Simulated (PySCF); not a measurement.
Ligand exchange on a metal centre used in film growth or etching (Ti OCH3-SH). Gas-phase values, no solvent. One relaxed conformer stands for each flexible species; it need not be the lowest.

The charge on the central atom (meta-Löwdin) from two functionals at the same geometries (BP86-D3(BJ)/def2-SVP), both in PySCF: PBE-D3(BJ)/def2-TZVP and B3LYP-D3(BJ)/def2-TZVP. B3LYP has the VWN-RPA correlation part, as in Gaussian. 

| species | PBE-D3(BJ)/def2-TZVP (e) | B3LYP-D3(BJ)/def2-TZVP (e) |
|---|---|---|
| 0 of 4 OCH3 replaced by SH ([Ti(OCH3)4]) | 1.27 | 1.41 |
| 2 of 4 OCH3 replaced by SH ([Ti(OCH3)2(SH)2]) | 1.09 | 1.22 |
| 3 of 4 OCH3 replaced by SH ([Ti(OCH3)(SH)3]) | 1.00 | 1.12 |
| 4 of 4 OCH3 replaced by SH ([Ti(SH)4]) | 0.90 | 1.01 |

Over these rows, drawn at random from the members with no instability flagged (it was tested for open shells, ions and some series alone), PBE minus B3LYP-D3(BJ): mean -0.13 e, from -0.15 e to -0.11 e.
